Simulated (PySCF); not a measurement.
# Dipole moment and polarisability of SnEt(SiH3)3

Compound: SnEt(SiH3)3, C2H14Si3Sn.
Structure used (PBE0-D3(BJ)/def2-SVP), in Å, numbered top down from 1:
```xyz
20
C2H14Si3Sn angstrom
Sn     0.2825   -0.0256   -0.3312
C      0.2723   -0.0404    1.8455
C     -1.1239    0.0743    2.4375
H      0.9171    0.7913    2.1705
H      0.7685   -0.9716    2.1619
H     -1.0963    0.0686    3.5402
H     -1.6238    1.0077    2.1318
H     -1.7730   -0.7597    2.1253
Si     2.6856   -0.0437   -1.2395
H      3.3950   -1.3045   -0.8556
H      3.4660    1.1154   -0.7024
H      2.6680    0.0500   -2.7323
Si    -0.9097    2.1032   -1.1490
H     -0.4335    3.2928   -0.3747
H     -2.3914    1.9913   -0.9697
H     -0.6238    2.3388   -2.5982
Si    -0.9655   -2.0975   -1.2068
H     -0.4348   -3.3354   -0.5527
H     -0.7862   -2.2327   -2.6857
H     -2.4307   -2.0082   -0.9157
```

Level: CAM-B3LYP/def2-SVPD (PySCF), static field, nuclei fixed, core orbitals frozen in the response. The polarisability tensor in these axes (au):

```
x   172.22  -0.20  -6.66
y    -0.20 169.45   0.81
z    -6.66   0.81 157.60
```

Q: Give the principal values, the mean and the anisotropy Δα = √{½[(α1 − α2)² + (α2 − α3)² + (α1 − α3)²]}.

A: Principal values 154.99, 169.44 and 174.84 au; mean 166.42 au = 24.66 Å³ = 27.44 × 10⁻⁴⁰ C²·m²/J; Δα = 17.78 au (11 % of the mean).

Q: What is the dipole moment, and where does it point?

A: (0.02, -0.02, 0.94) D, 0.94 D in size, pointing from the negative to the positive side. Measured along this direction, the outermost atoms are H12, H19 and H16 at the negative end and H6 at the positive end.

Q: What would n − 1 = 2πNα be for an ideal gas of these molecules at 500 K and 1 atm, electronic part alone?

A: N = p/kT = 1.4678 × 10¹⁹ cm⁻³, so n − 1 = 2π × N × 24.66 × 10⁻²⁴ cm³ = 2274 × 10⁻⁶ at long wavelengths, for an ideal gas.

Q: Along which axes do the principal values lie, and how far do the nuclei extend along each?

A: Largest value along (0.93, -0.09, -0.36), where the nuclei span 5.95 Å; middle along (0.10, 0.99, 0.01), 6.60 Å; least along (0.36, -0.05, 0.93), 5.66 Å. The strongest response doesn't lie along the longest of the three spans.

Q: What depolarisation ratio follows for Rayleigh scattering of linearly polarised light, taking the static tensor?

A: ρ = 3Δα²/(45ᾱ² + 4Δα²) = 948.5/(1246343 + 1264.7) = 0.00076.

Q: Find the Langevin capture rate constant for H3O+ (19.018 u) meeting this molecule (241.943 u), k = 2.342 × 10⁻⁹ cm³/s × √(α in Å³ / reduced mass in u).

A: The reduced mass is 17.63 u, so k = 2.77 × 10⁻⁹ cm³/s. The formula leaves out the permanent dipole, which adds to the capture rate.

Isolated species at its PBE0-D3(BJ)/def2-SVP geometry, gas phase. Atoms past krypton carry effective core potentials; spin–orbit coupling is left out.

The run behind these numbers computed excited states as well. Hardware: Intel Xeon at 2.70 GHz, one thread, shared host with 64 logical CPUs at a one-minute load of 61. Cost: 2.3 min of wall time (with the writing of density and orbital grids), 1.6 GiB resident at most.
